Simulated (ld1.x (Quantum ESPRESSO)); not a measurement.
# Scattering properties, TM potential for nickel (Ni)

nickel, norm-conserving Troullier–Martins (Kleinman–Bylander form), made with ld1.x (Quantum ESPRESSO) 7.5 (PBEsol, non-relativistic). Core [Ne], reference 3s2 3p6 3d8 4s1.75 4p0 (charge +0.25). Waves: 3p (bound): rc 1.15 bohr; 3d (bound): rc 1.55 bohr; 3s (bound): rc 0.80 bohr. Local part: the s channel. Core correction: a·sin(br)/r model core inside 0.60 bohr.

Occupied shells without a wave of their own: 4s. They enter only through the test configuration that unscreens the potential, and ld1.x also counts them in the model core charge.

The phase is arctan(r·u′/u) with u = r·R(r), unwrapped; energies in Ry, scanned from -10 to 5 Ry. A pole is an energy at which the radial function vanishes at the test radius. The pseudo phase is shifted by a multiple of π to meet the all-electron one at the reference energy, and phase errors are pseudo minus all-electron; the curves can meet again beyond the range given. Levels narrower than the energy grid can be missing from the lists of poles.

For each channel, where are the poles, and over which energies does the pseudopotential scatter like the atom?

| channel | radius (bohr) | reference energy (Ry) | poles, all-electron | poles, pseudo | unbroken range about the reference energy with phases within 0.05 rad | phase error 1 Ry above the reference energy (rad) |
| --- | --- | --- | --- | --- | --- | --- |
| s | 1.71 | -8.08 | -7.92 | -7.92 | below 0.6 | -0.000 |
| p | 1.71 | -5.34 | -5.09 | -5.09 | the whole range | -0.000 |
| d | 1.71 | -0.83 | -0.23 | -0.22 | below 2.6 | +0.005 |

ld1.x takes every shell without a wave as core, so the model core holds the 4s electrons as well and exchange and correlation see them twice. This cancels in the reference configuration, but the file is broken for other ones, and its errors say nothing about a proper core correction.

Phases in the p channel:

```tsv
E (Ry)	all-electron	pseudo
-10.00	1.365	1.365
-9.52	1.358	1.358
-9.04	1.349	1.349
-8.56	1.339	1.339
-8.08	1.326	1.326
-7.60	1.310	1.310
-7.12	1.287	1.286
-6.64	1.248	1.248
-6.16	1.162	1.162
-5.68	0.652	0.651
-5.20	-1.495	-1.495
-4.72	-1.690	-1.691
-4.24	-1.753	-1.754
-3.76	-1.791	-1.791
-3.28	-1.821	-1.821
-2.80	-1.849	-1.850
-2.32	-1.879	-1.879
-1.84	-1.911	-1.912
-1.36	-1.949	-1.951
-0.88	-1.996	-1.998
-0.40	-2.057	-2.060
0.08	-2.138	-2.143
0.56	-2.252	-2.261
1.04	-2.423	-2.437
1.52	-2.684	-2.710
2.00	-3.065	-3.103
2.48	-3.502	-3.544
2.96	-3.864	-3.898
3.44	-4.108	-4.133
3.92	-4.267	-4.286
4.40	-4.375	-4.390
4.88	-4.452	-4.464
```

Cost: the run behind this needed 1.2 s (wall time) on one thread (processor not recorded).
